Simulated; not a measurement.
Values are calculated unless marked as measured or tabulated.
P I, configuration [Ne] 3s2 3p3 (the NIST ground configuration). Code: a radial shooting solver on a logarithmic mesh with Libxc functionals. Model: scalar-relativistic Kohn-Sham, LDA (Slater exchange, Perdew-Wang correlation), spin-polarised, spherical densities, point nucleus; open shells are filled with parallel spins first.

Unscreened Slater integrals over Kohn-Sham orbitals (hartree). They are taken over the spin-up orbitals.

| integral | value |
|---|---|
| F0(3p,3p) | 0.39043 |
| F2(3p,3p) | 0.19325 |
| F0(3p,3s) | 0.42836 |
| G1(3p,3s) | 0.27562 |
| F0(3p,2p) | 0.54037 |
| F2(3p,2p) | 0.079555 |
| G0(3p,2p) | 0.031671 |
| G2(3p,2p) | 0.030868 |
| F0(3p,2s) | 0.53570 |
| G1(3p,2s) | 0.024356 |
| F0(3s,3s) | 0.47891 |
| F0(3s,2p) | 0.64148 |
| G1(3s,2p) | 0.044603 |
| F0(3s,2s) | 0.63690 |
| G0(3s,2s) | 0.035631 |
| F0(2p,2p) | 1.8899 |
| F2(2p,2p) | 0.86904 |
| F0(2p,2s) | 1.7974 |
| G1(2p,2s) | 1.0670 |
| F0(2s,2s) | 1.7368 |

Derived for the open shells (J is the average intra-shell exchange parameter used in DFT+U). 3p: J = F2/5 = 0.03865 hartree.

Timing: the calculation behind this took 0.11 s of wall time on one thread (processor not recorded).
